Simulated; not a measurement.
`[NH2][V](=[O])([Cl])[Cl]` + CH₄ → `[CH3][V](=[O])([Cl])[Cl]` + NH₃  (formal exchange of groups at a V–N bond)

Computed with an electronic-structure code on PBE0-D4/def2-TZVP structures; ΔE is electronic, products minus reactants. CCSD(T)/CBS adds triple-zeta CCSD(T) − MP2 to the extrapolated MP2 energy (def2 sets, frozen cores). This one scheme is used for every species. DFT in def2-TZVPP. B3LYP here is the variant with VWN-RPA as its local correlation; programs differ in this. For V outer-core shells are correlated without core-valence functions, which leaves a few kJ/mol of doubt a bond. Scalar relativity is left out up to krypton. One conformer a species, not always the lowest.

`[NH2][V](=[O])([Cl])[Cl]`:

```xyz
7

N     0.480   -0.070   -1.022
V    -0.343   -0.053    0.573
O    -1.292   -1.268    0.526
Cl    1.112   -0.270    2.149
Cl   -1.452    1.782    0.802
H     1.171    0.626   -1.274
H     0.322   -0.747   -1.753
```

CH₄:

Z-matrix (Å, degrees):
```
C
H 1 1.090
H 1 1.090 2 109.5
H 1 1.090 2 109.5 3 -120.0
H 1 1.090 2 109.5 3 120.0
```

`[CH3][V](=[O])([Cl])[Cl]`:

```xyz
8

C     0.749    0.189   -0.736
V    -0.653   -0.079    0.648
O    -0.982    1.369    1.074
Cl   -2.317   -1.005   -0.331
Cl    0.256   -1.179    2.243
H     0.321    0.797   -1.535
H     1.587    0.709   -0.268
H     1.040   -0.801   -1.095
```

NH₃:

Cartesian coordinates in Å:
```
N 0.146 -0.204 -0.128
H -0.816 -0.476 0.038
H 0.546 0.036 0.770
H 0.124 0.644 -0.680
```

```tsv
level	ΔE (kJ/mol)	difference from CCSD(T)/CBS
PBE-D4	110.2	11.7
B97M-V	105.8	7.3
B3LYP-D4	107.1	8.6
ωB97X-V	101.1	2.6
r2SCAN	109.5	11.0
CAM-B3LYP	105.8	7.3
HF/def2-SVP	82.9	-15.6
CCSD(T)/def2-SVP	118.1	19.6
HF/def2-QZVPP	77.8	-20.7
MP2/def2-QZVPP	130.2	31.7
CCSD(T)/CBS	98.5	0
```

(1) What do rigid-rotor, harmonic-oscillator terms from PBE0-D4/def2-TZVP frequencies (298.15 K, 1 bar) make of the CCSD(T)/CBS value? (Estimate.)

Largest T1 diagnostic among the species: 0.032, so the coupled-cluster value is less sure than usual.

Answers

(1) Computed: ΔZPE = -2.4 kJ/mol, ΔH = +97.5 kJ/mol, ΔS = 17 J/(mol·K), ΔG = +92.3 kJ/mol.

From PBE to PBE0 (25 % exact exchange), in def2-TZVPP and without D4, ΔE moves by −7.6 kJ/mol. In def2-TZVPP, CCSD(T) changes the Hartree–Fock value by +23.9 kJ/mol (the triples alone add +13.6 kJ/mol) and MP2 changes it by +54.2 kJ/mol.

CCSD(T)/CBS has its own doubt, a few kJ/mol and more with outer-core shells, so smaller differences from it don't rank the levels.

Wall-clock times of runs on species here (4 to 8 atoms): PBE0-D4/def2-TZVPP single point (4 runs), 0.25 to 4.3 s each on 2 to 4 threads; B3LYP-D4/def2-TZVPP single point (4 runs), 0.4 to 6.5 s each on 2 to 4 threads; CCSD(T)/def2-SVP single point (4 runs), 0.2 to 8.5 s each on 2 to 4 threads; CCSD(T)/def2-QZVPP single point (2 runs), 4.8 to 10 s each on 2 threads; MP2/def2-QZVPP single point (2 runs), 16 to 26 s each on 4 threads; PBE0-D4/def2-TZVP vibrational analysis (4 runs), 1.7 s to 2.1 min each on 2 to 4 threads. The processor was AMD EPYC 7R13 (where recorded). Some hosts were shared, and the program was a development build.
